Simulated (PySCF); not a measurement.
Al2(mu-NH2)2(H)4 (Al2H8N2), SMILES [AlH2][NH2].[NH2][AlH2] (of the two monomers; the molecule is their bridged dimer), neutral, multiplicity 1.

The structure is a stationary point at B3LYP-D3(BJ)/def2-SVP. The isomer is the one that the SMILES or the coordinates give; other isomers of the formula were not compared.

Method: B3LYP-D3(BJ)/def2-SVP (PySCF).

Frequencies are harmonic and unscaled.

| mode | ν (cm⁻¹) | IR (km/mol) | Raman (Å⁴/amu) | depolarisation | moving atoms (share of kinetic energy) |
|---|---|---|---|---|---|
| 1 | 98 | 26.6 | 0.0 | – | H 47 %, N 34 %, Al 19 % |
| 2 | 341 | 0.0 | 4.2 | 0.28 | Al 74 %, N 16 %, H 10 % |
| 3 | 370 | 0.0 | 5.2 | 0.75 | H 91 %, Al 9 % |
| 4 | 401 | 24.9 | 0.0 | – | H 97 % |
| 5 | 441 | 0.0 | 0.0 | – | H 100 % |
| 6 | 454 | 0.0 | 7.7 | 0.75 | H 99 % |
| 7 | 456 | 0.0 | 0.1 | 0.75 | N 50 %, Al 42 %, H 8 % |
| 8 | 523 | 0.1 | 0.0 | – | N 50 %, H 28 %, Al 22 % |
| 9 | 527 | 54.3 | 0.0 | – | N 45 %, Al 33 %, H 22 % |
| 10 | 594 | 0.0 | 12.2 | 0.06 | N 72 %, Al 16 %, H 11 % |
| 11 | 630 | 0.0 | 15.9 | 0.75 | H 75 %, N 25 % |
| 12 | 647 | 0.0 | 35.4 | 0.75 | H 97 % |
| 13 | 739 | 328.5 | 0.0 | – | H 95 % |
| 14 | 744 | 207.6 | 0.0 | – | H 61 %, N 26 %, Al 12 % |
| 15 | 765 | 636.7 | 0.0 | – | H 76 %, Al 18 % |
| 16 | 776 | 0.0 | 23.5 | 0.73 | H 92 %, Al 8 % |
| 17 | 809 | 0.0 | 0.0 | – | H 100 % |
| 18 | 849 | 0.0 | 5.1 | 0.75 | H 93 % |
| 19 | 856 | 0.0 | 2.0 | 0.75 | H 77 %, N 21 % |
| 20 | 859 | 609.7 | 0.0 | – | H 76 %, N 22 % |
| 21 | 1551 | 86.0 | 0.0 | – | H 91 %, N 9 % |
| 22 | 1561 | 0.0 | 12.8 | 0.73 | H 93 % |
| 23 | 1906 | 274.8 | 0.0 | – | H 99 % |
| 24 | 1908 | 0.0 | 84.6 | 0.75 | H 95 % |
| 25 | 1912 | 576.2 | 0.0 | – | H 95 % |
| 26 | 1916 | 0.0 | 378.3 | 0.07 | H 98 % |
| 27 | 3496 | 0.0 | 165.2 | 0.08 | H 95 % |
| 28 | 3497 | 57.2 | 0.0 | – | H 95 % |
| 29 | 3564 | 59.9 | 0.0 | – | H 92 %, N 8 % |
| 30 | 3565 | 0.0 | 103.3 | 0.75 | H 92 %, N 8 % |
